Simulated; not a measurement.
A set of 12 reactions (redistribution), with CCSD(T)/CBS values in kJ/mol:

| reaction | ΔE |
| --- | --- |
| `O[Si](O)(O)[TeH]` + `[CH3][GeH]([OH])[F]` → `[CH3][GeH]([OH])[TeH]` + `O[Si](O)(O)F` | -98.8 |
| `[BH2][AlH][OH]` + `C[S][Zn][SH]` → `[BH2][AlH][S]C` + `[OH][Zn][SH]` | 70.9 |
| `[OH][GeH2][SiH](O)O` + `CO[Si](C)(O)Br` → `CO[SiH](O)[GeH2][OH]` + `C[Si](O)(O)Br` | -0.1 |
| `CS[SiH2]O[SiH3]` + `NCBO` → `CS[SiH2]BO` + `NCO[SiH3]` | 216.3 |
| `F[Si](F)(Cl)Cl` + `F[SiH](Cl)[NH][GeH2][Cl]` → `F[Si](F)(Cl)[NH][GeH2][Cl]` + `F[SiH](Cl)Cl` | -7.6 |
| `P[SiH2]CCl` + `[F][GeH2][GaH2]` → `P[SiH2][GaH2]` + `[F][GeH2][CH2]Cl` | 22.5 |
| `[CH3][Sb]([CH3])[OH]` + `OB([SiH3])O[SiH3]` → `[CH3][Sb]([CH3])[SiH3]` + `OB(O)O[SiH3]` | -158.2 |
| `F[Si](F)(Cl)Cl` + `[OH][W]([OH])([OH])([F])([F])[Cl]` → `O[Si](F)(Cl)Cl` + `[OH][W]([OH])([F])([F])([F])[Cl]` | 23.4 |
| `F[CH2][InH][I]` + `F[SiH]([SiH3])S` → `F[CH2][InH][SiH3]` + `F[SiH](S)I` | 48.3 |
| `C[SiH2][O][ZnH]` + `BCCB` → `BC[CH2][ZnH]` + `BO[SiH2]C` | -18.9 |
| `[OH][Ge][Br]` + `[OH][Cd][Br]` → `[OH][Ge][OH]` + `[Br][Cd][Br]` | -86.4 |
| `BCBC` + `O[SiH2]O[SiH](O)O` → `BCBO` + `C[SiH](O)O[SiH2]O` | -21.3 |

Gas-phase electronic energies from the program, PBE0-D4/def2-TZVP geometries. CCSD(T)/CBS adds triple-zeta CCSD(T) − MP2 to the extrapolated MP2 energy (def2 sets, frozen cores). This one scheme is used for every species. DFT in def2-TZVPP. B3LYP here is the variant with VWN-RPA as its local correlation; programs differ in this. Elements past krypton have def2 core potentials. For Br, Cd, Ga, Ge, I, In, Sb, Te, W outer-core shells are correlated without core-valence functions, which leaves a few kJ/mol of doubt a bond. Scalar relativity is left out up to krypton. One conformer a species, not always the lowest.

(1) Give the mean, mean absolute and largest difference (level minus CCSD(T)/CBS, kJ/mol) for: PBE-D4, PBE0-D4, ωB97M-V, B2PLYP, r2SCAN, PBE0, B3LYP, HF/def2-TZVPP, MP2/def2-TZVPP, HF/def2-QZVPP, MP2/def2-QZVPP, SCS-MP2/def2-QZVPP, HF/CBS(def2), MP2/CBS(def2). (An estimate is asked.)

The largest T1 diagnostic in the set is 0.022, for `[OH][W]([OH])([OH])([F])([F])[Cl]` (customary mark 0.02).

CCSD(T)/CBS is a level of theory with its own doubt, and the functionals carry their triple-zeta basis error, so these figures describe this set and don't rank the functionals.

Answers

(1) The calculation gave: 
```
             level  mean  mean absolute  largest
            PBE-D4  -1.1            8.4    -24.4
           PBE0-D4  -2.2            4.7    -14.6
           ωB97M-V  -1.4            3.8    -10.1
            B2PLYP  -1.1            3.2     -9.8
            r2SCAN  -0.5            3.9    -11.0
              PBE0  -2.5            4.7    -17.4
             B3LYP  -2.1            6.1    -19.6
     HF/def2-TZVPP  -6.2           12.4    -43.5
    MP2/def2-TZVPP  -0.2            3.0    -10.1
     HF/def2-QZVPP  -5.3           11.7    -40.2
    MP2/def2-QZVPP   1.2            3.1     10.3
SCS-MP2/def2-QZVPP   0.3            1.2      5.4
      HF/CBS(def2)  -5.2           11.6    -39.8
     MP2/CBS(def2)   1.6            3.3     11.6
```

Wall-clock times of runs on species here (3 to 14 atoms): PBE-D4/def2-TZVPP single point (47 runs), 1.1 to 16 s each on 2 to 4 threads, plus one NVIDIA H100 GPU for 7 of the runs; B97M-V/def2-TZVPP single point (29 runs), 3.5 to 20 s each on 2 to 4 threads; wB97M-V/def2-TZVPP single point (47 runs), 3.5 to 39 s each on 2 to 4 threads, plus one NVIDIA H100 GPU for 7 of the runs; MP2/def2-QZVPP single point (40 runs), 5.5 to 54 s each on 2 to 4 threads, plus one NVIDIA H100 GPU for 11 of the runs; PBE0-D4/def2-TZVP relaxation (47 runs), 6.5 s to 4.3 min each on 2 to 4 threads, plus one NVIDIA H100 GPU for 13 of the runs; PBE0-D4/def2-TZVP vibrational analysis (29 runs), 11 s to 6.4 min each on 2 to 4 threads, plus one NVIDIA H100 GPU for 4 of the runs. They ran on various AMD EPYC, Arm Neoverse and Intel Xeon processors (where recorded). Some hosts and some GPUs were shared, and the program was a development build.
